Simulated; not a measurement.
Consider the substitution at a C–O bond: `C[O][In]([CH3])[F]` + `[NH]1[AlH][SiH2]1` → `C[N]1[AlH][SiH2]1` + `[CH3][In]([OH])[F]`.

Calculated with an electronic-structure code (gas phase, PBE0-D4/def2-TZVP geometries, no zero-point term in ΔE). CCSD(T)/CBS adds triple-zeta CCSD(T) − MP2 to the extrapolated MP2 energy (def2 sets, frozen cores). Elements past krypton have def2 core potentials. For In outer-core shells are correlated without core-valence functions, which leaves a few kJ/mol of doubt a bond. Each species was taken in one conformer, which may not be the lowest.

```json
{"species": "`C[O][In]([CH3])[F]`", "CCSD(T)/CBS(def2) energy (Eh)": "-444.53299"}
{"species": "`[NH]1[AlH][SiH2]1`", "CCSD(T)/CBS(def2) energy (Eh)": "-588.19433"}
{"species": "`C[N]1[AlH][SiH2]1`", "CCSD(T)/CBS(def2) energy (Eh)": "-627.44251"}
{"species": "`[CH3][In]([OH])[F]`", "CCSD(T)/CBS(def2) energy (Eh)": "-405.29320"}
```

Q: Work out ΔE.

A: ΔE = (-627.44251) + (-405.29320) − (-444.53299) − (-588.19433) = -0.00839 Eh = -0.23 eV.

Largest T1 diagnostic among the species: 0.016.

In def2-TZVPP, CCSD(T) changes the Hartree–Fock value by −0.10 eV (the triples alone add −0.02 eV) and MP2 changes it by −0.16 eV. Leaving LDA and LC-ωPBE aside and taking each functional with its dispersion term where it has one, the values, not all of them listed here, spread over 0.10 eV, from revPBE-D4 to BHLYP-D4.

Wall times of runs on species here (7 to 11 atoms): revPBE-D4/def2-TZVPP single point (4 runs), 1.9 to 3 s each; PBE0-D4/def2-TZVP vibrational analysis (4 runs), 59 s to 2.9 min each. They ran on 2 to 4 threads of Arm Neoverse V1 or Arm Neoverse V2 (where recorded). Some hosts were shared, so the times are rough. The program was a development build.
